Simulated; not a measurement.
Ho+, 66 electrons, occupied as [Kr] 4d10 4f11 5s2 5p5.75 6s1 6p0.25 (fractional occupations, a model configuration).

All-electron calculation, scalar-relativistic Kohn-Sham, exchange-only r2SCAN, spin-polarised, spherical densities, finite nucleus; open shells are filled with parallel spins first (spin-orbit coupling, left out, can overturn this in heavy ions); meta-GGA in the generalised Kohn-Sham scheme; Fermi nuclear charge, rms radius 5.2022 fm. Program: a radial shooting solver on a logarithmic mesh with Libxc functionals.

Energy parts (eV):
part                  energy
total             -343194.35
kinetic            371217.74
electron-nucleus  -840702.34
Hartree            133545.88
exchange            -7255.62

Orbitals (lengths in bohr, moments of r in powers of bohr; r(max) is where P^2 peaks):
orbital  occ.  eigenvalue (eV)      <r>   r(max)
1s up       1        -55576.88  0.02074  0.01311
1s down     1        -55576.84  0.02074  0.01311
2s up       1        -9325.594  0.08807  0.07458
2s down     1        -9325.583  0.08807  0.07458
2p up       3        -8259.199  0.07807  0.06061
2p down     3        -8259.167  0.07807  0.06061
3s up       1        -2097.816   0.2295   0.2110
3s down     1        -2096.148   0.2294   0.2110
3p up       3        -1770.126   0.2287   0.2075
3p down     3        -1768.449   0.2286   0.2075
3d up       5        -1353.888   0.2080   0.1698
3d down     5        -1352.591   0.2078   0.1697
4s up       1        -426.6833   0.5192   0.4841
4s down     1        -422.8858   0.5192   0.4840
4p up       3        -318.2057   0.5502   0.5056
4p down     3        -314.4214   0.5502   0.5055
4d up       5        -170.9220   0.5967   0.5234
4d down     5        -167.1225   0.5971   0.5233
5s up       1         -59.9465    1.274    1.135
5s down     1         -57.7616    1.289    1.143
5p up       3         -34.4955    1.500    1.292
5p down  2.75         -32.8518    1.514    1.305
4f up       7         -11.2248   0.8306   0.5246
6s up       1          -9.6698    3.729    3.270
4f down     4          -7.7603   0.8594   0.5259
5d up       0          -7.0443    2.755    1.932
6s down     0          -6.7859    3.791    3.239
6p up    0.25          -5.8619    4.510    3.966
5d down     0          -5.3408    2.668    1.887

The highest occupied level is 6p up at -5.862 eV. The configuration is held as typed, so some empty levels lie below it. Summed over all electrons, <r^2> = 58.36 bohr^2, which gives a Langevin (diamagnetic) susceptibility term of -46.2 x 10^-6 cm^3/mol. Spin moment in Bohr magnetons: 4.5. The spin density at the nucleus is 40.40 e/bohr^3 (1s -0.04, 2s -0.21, 3s -11.27, 4s 2.98, 5s 14.26, 6s 34.67). The electron density at the nucleus is 8.47e+05 e/bohr^3 (large components only).

Time and hardware: the calculation behind this took 0.41 s (wall time) on one thread (processor not recorded).
